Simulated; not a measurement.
`C[CH2][Zn][CH3]` and `C[CH2][ZnH]` differ in one atom or group.

PBE0-D4/def2-TZVP geometries, multiplicity 1. Each molecule was computed in one conformer, which needn't be the lowest.

Scalar relativity is left out up to krypton.

| property | `C[CH2][Zn][CH3]` |
| --- | --- |
| HOMO energy (ωB97M-V/def2-TZVPP) / eV | -8.94 |
| LUMO energy (PBE/def2-TZVPP) / eV | -0.69 |
| size of the dipole moment (ωB97M-V/def2-TZVPP) / D | 0.13 |
| size of the dipole moment (B3LYP/def2-TZVPP) / D | 0.13 |
| HOMO energy (PBE0/def2-TZVPP) / eV | -6.76 |
| HOMO–LUMO gap (PBE0/def2-TZVPP) / eV | 6.80 |

(1) Give the same properties after the change, and the shifts. (An estimate is asked.)

Answers

(1) The calculation gave: 
| property | `C[CH2][ZnH]` | shift |
| --- | --- | --- |
| HOMO energy (ωB97M-V/def2-TZVPP) / eV | -9.22 | -0.28 |
| LUMO energy (PBE/def2-TZVPP) / eV | -1.09 | -0.40 |
| size of the dipole moment (ωB97M-V/def2-TZVPP) / D | 0.53 | 0.40 |
| size of the dipole moment (B3LYP/def2-TZVPP) / D | 0.60 | 0.47 |
| HOMO energy (PBE0/def2-TZVPP) / eV | -7.04 | -0.28 |
| HOMO–LUMO gap (PBE0/def2-TZVPP) / eV | 6.68 | -0.12 |

With PBE0 the HOMO falls by 0.28 eV and the LUMO falls by 0.41 eV, so the gap narrows by about 0.13 eV. PBE moves the HOMO by -0.28 eV and ωB97M-V by -0.28 eV. Dipoles are sizes alone; their direction can turn.

B3LYP here is the variant with VWN-RPA as its local correlation; programs differ in this.

Positive LUMOs are unbound, so they and the gaps depend on the basis.

Wall-clock times of runs on species here (9 to 12 atoms): PBE0-D4/def2-TZVPP single point (2 runs), 2 to 11 s each on 2 to 4 threads; PBE0-D4/def2-TZVP vibrational analysis (2 runs), 71 to 99 s each on 2 to 4 threads, plus one NVIDIA H100 GPU for one of the runs. They ran on AMD EPYC 7R13 or Arm Neoverse V2. The hosts and some GPUs were shared with other jobs. The program was a development build.
